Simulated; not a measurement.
Results at the PBE0-D4/def2-TZVP geometry: LUMO energy (ωB97M-V/def2-TZVPP) 2.25 eV; HOMO–LUMO gap (ωB97M-V/def2-TZVPP) 11.89 eV; HOMO–LUMO gap (B3LYP/def2-TZVPP) 7.50 eV.

Each molecule was computed in one conformer, which needn't be the lowest.

Question: Which molecule gave them?
A. `BCB(N)[SiH3]`
B. `C=COC(=C)N`
C. `CC(O)CN`
D. `C1N[SiH2]S1`

Answer: C. The others give `C1N[SiH2]S1`: 1.33, 10.32, 5.98; `BCB(N)[SiH3]`: 0.53, 10.39, 5.92; `C=COC(=C)N`: 2.36, 10.80, 6.23.

B3LYP here is the variant with VWN-RPA as its local correlation; programs differ in this.

Wall-clock times of runs on species here: PBE0-D4/def2-TZVP vibrational analysis (3 runs), 89 s to 2.3 min each. They ran on 2 to 4 threads of various AMD EPYC, Arm Neoverse and Intel Xeon processors. Shared hosts; development build.
